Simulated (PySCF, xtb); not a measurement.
1,1-difluoro-2-methylprop-1-ene (C4H6F2), SMILES FC(F)=C(C)C.

GFN2-xTB (xtb) at its own geometry gives an orbital gap of 5.11 eV and a dipole moment of 3.29 D.

Coordinates come from a PBE0-D3(BJ)/def2-SVP optimisation.

Task: What does B3LYP/def2-TZVP in PySCF give? (An estimate is asked for; the answer gives what the named calculation found.)

Result: gap 7.31 eV (levels -6.64 and 0.67 eV), dipole 1.67 D.
